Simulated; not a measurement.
A set of 12 reactions (ligand exchange), with CCSD(T)/CBS values in kJ/mol:

```csv
reaction,ΔE
`CO[SiH](F)S` + CH₃NH₂ → `CN[SiH](F)OC` + H₂S,-14.4
`C[SiH](O)[SiH3]` + H₂S → `O[SiH]([SiH3])S` + CH₄,-71.6
`[NH2][GaH][OH]` + CH₃OH → `C[O][GaH][OH]` + NH₃,-17.4
`N#CB(F)F` + `N=C=O` → `O=C=NB(F)F` + `C#N`,-67.5
`F[SiH2][SiH](F)Br` + H₂S → `F[SiH2][SiH](F)S` + HBr,31.4
`O[SiH2][GeH3]` + `N[SiH](O)O` → `O[SiH2]N[SiH](O)O` + GeH₄,-73.2
`[SiH]O[SiH3]` + `[NH2][Al]([NH2])[OH]` → `[NH2][Al]([NH2])[O][SiH3]` + `O[SiH]`,-19.5
`[CH3][Zn][SiH2]Cl` + H–F → `F[SiH2]Cl` + `[CH3][ZnH]`,-114.1
`CB(N)[SiH2][SiH3]` + `[CH2]1[NH][AlH]1` → `[SiH3][SiH2][N]1[CH2][AlH]1` + `CBN`,-78.2
`[CH3][SnH]([F])[SiH2]F` + `CO[SiH2]S` → `CO[SiH2]S[SiH2]F` + `[CH3][SnH2][F]`,-59.0
`O[P]([AlH2])[SiH3]` + `CB(N)F` → `CB(F)[NH][AlH2]` + `OP[SiH3]`,-51.1
`O[P]([AlH2])[SiH3]` + `C=N` → `C=[N][AlH2]` + `OP[SiH3]`,-34.7
```

Calculated with an electronic-structure code (gas phase, PBE0-D4/def2-TZVP geometries, no zero-point term in ΔE). CBS: MP2 limit from def2 TZ/QZ plus the TZ coupled-cluster correction, frozen cores. This one scheme is used for every species. DFT in def2-TZVPP. B3LYP here is the variant with VWN-RPA as its local correlation; programs differ in this. def2 core potentials past Kr. For Br, Ga, Ge, Sn outer-core shells are correlated without core-valence functions, which leaves a few kJ/mol of doubt a bond. Scalar relativity is left out up to krypton. One conformer a species, not always the lowest. Close contacts that the SMILES don't draw, and that count in the energies: Al···F 2.01 Å in `CB(F)[NH][AlH2]`.

Give the mean, mean absolute and largest difference (level minus CCSD(T)/CBS, kJ/mol) for: PBE-D4, r2SCAN-D4, PBE0-D4, B3LYP-D4, ωB97X-V, ωB97M-V, PBE, PBE0, B3LYP, SCS-MP2/def2-TZVPP, CCSD(T)/def2-TZVPP, HF/def2-QZVPP, SCS-MP2/def2-QZVPP, CCSD/CBS(def2). (Best estimate.)

The calculation gave: 
```tsv
level	mean	mean absolute	largest
PBE-D4	6.4	9.0	21.0
r2SCAN-D4	-1.2	3.5	-6.9
PBE0-D4	4.2	5.7	16.4
B3LYP-D4	-1.5	3.3	8.7
ωB97X-V	-1.2	2.2	-7.6
ωB97M-V	-2.4	2.6	-8.2
PBE	7.5	9.4	19.9
PBE0	5.1	6.1	15.3
B3LYP	0.1	4.6	-13.8
SCS-MP2/def2-TZVPP	-4.9	5.1	-14.4
CCSD(T)/def2-TZVPP	-1.7	2.3	-5.9
HF/def2-QZVPP	-7.4	9.6	-30.4
SCS-MP2/def2-QZVPP	-4.2	4.4	-12.1
CCSD/CBS(def2)	-0.4	1.7	-3.1
```

The largest T1 diagnostic in the set is 0.018, for `N=C=O` (customary mark 0.02).

CCSD(T)/CBS is a level of theory with its own doubt, and the functionals carry their triple-zeta basis error, so these figures describe this set and don't rank the functionals.

Wall times of runs on species here (2 to 15 atoms): PBE-D4/def2-TZVPP single point (44 runs), 0.2 to 4.7 s each on 2 to 4 threads, plus one NVIDIA H100 GPU for 3 of the runs; wB97X-V/def2-TZVPP single point (44 runs), 0.4 to 16 s each on 2 to 4 threads, plus one NVIDIA H100 GPU for 3 of the runs; CCSD(T)/def2-TZVPP single point (42 runs), 0.25 s to 9.9 min each on 2 to 4 threads, plus one NVIDIA H100 GPU for 9 of the runs; PBE0-D4/def2-TZVP vibrational analysis (39 runs), 1.2 s to 3.7 min each on 2 to 4 threads, plus one NVIDIA H100 GPU for 3 of the runs. They ran on various AMD EPYC, Arm Neoverse and Intel Xeon processors (where recorded). Some hosts and some GPUs were shared, and the program was a development build.
